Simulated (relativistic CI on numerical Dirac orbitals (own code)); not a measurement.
**Radial parameters of Rf I**

Method of calculation: Dirac-Coulomb-Breit CI, orbitals from a KLI potential per configuration, model QED (radiative potential, 1s self-energy scaled to tabulated hydrogen-like ionisation energies), valence Slater integrals scaled by 0.85, P86 correlation energy added to each configuration (own radial code, finite nucleus).

Slater integrals F^k, G^k are unscaled and averaged over j, outside the closed core [Rn] 5f14; ζ comes from projecting the Hamiltonian with its Breit term on Σ l·s of the shell.

- 6d2 7s2: F^2(6d,6d) = 33771, F^4(6d,6d) = 21557, ζ(6d) = 1669.8 cm⁻¹; <r>(6d) = 2.914, <r^2>(6d) = 10.56 (bohr units).
- 6d 7s2 7p: ζ(6d) = 2322.1, F^2(6d,7p) = 18207, G^1(6d,7p) = 14816, G^3(6d,7p) = 9894.9, ζ(7p) = 6311.5 cm⁻¹; <r>(6d) = 2.68, <r^2>(6d) = 8.769, <r>(7p) = 4.97, <r^2>(7p) = 28.63 (bohr units).
- 6d2 7s 7p: F^2(6d,6d) = 36488, F^4(6d,6d) = 23482, ζ(6d) = 2075, G^2(6d,7s) = 27131, F^2(6d,7p) = 17607, G^1(6d,7p) = 14614, G^3(6d,7p) = 9667.5, G^1(7s,7p) = 22750, ζ(7p) = 4856.7 cm⁻¹; <r>(6d) = 2.74, <r^2>(6d) = 9.232, <r>(7s) = 3.243, <r^2>(7s) = 11.95, <r>(7p) = 5.133, <r^2>(7p) = 30.74 (bohr units).

Question: Give the Racah parameters of the d shell in 6d2 7s2.

Answer: B = F²/49 − 5F⁴/441 = 445 cm⁻¹ and C = 35F⁴/441 = 1711 cm⁻¹; values fitted to spectra at such low charge are typically 15 to 30 % smaller.

In this model ζ of a weakly bound d, f or g electron outside closed shells comes out too small, for d by up to a factor of two or three and at times with the wrong sign; that of an outer p electron is too small as well.

For a near-neutral ion this model can misplace configurations by up to about 10,000 cm⁻¹ (more where the count of f electrons changes) and terms by 10 to 25 % of their spread. Rates follow the energies as ν³ (E1, M1) or ν⁵ (E2), so they and the lifetimes can be off by large factors. The fine structure of a lone outer electron comes out too small, for d and f at times inverted, and misplaced configurations move strength between like terms.

Averages of the first 10 configurations, taken without configuration mixing, which lowers the lowest level and can move excited configurations by several eV; other configurations of the list can lie among them:

| Configuration | Parity | States | Average energy above the lowest level (eV) |
| --- | --- | --- | --- |
| 6d2 7s2 | even | 45 | 1.6 |
| 6d 7s2 7p | odd | 60 | 2.5 |
| 6d2 7s 7p | odd | 540 | 5.3 |
| 6d 7s2 8s | even | 20 | 4.5 |
| 6d4 | even | 210 | 8.7 |
| 6d3 7s | even | 240 | 4.8 |
| 6d2 7s 7d | even | 900 | 7.8 |
| 6d 7s2 9s | even | 20 | 5.8 |
| 6d 7s2 8p | odd | 60 | 5.3 |
| 6d 7s2 7d | even | 100 | 5.5 |

Time and hardware: the run behind this took 3.5 s of wall time on one thread of Intel Xeon 6975P-C (Granite Rapids). The host was shared with other jobs, which can slow a run.
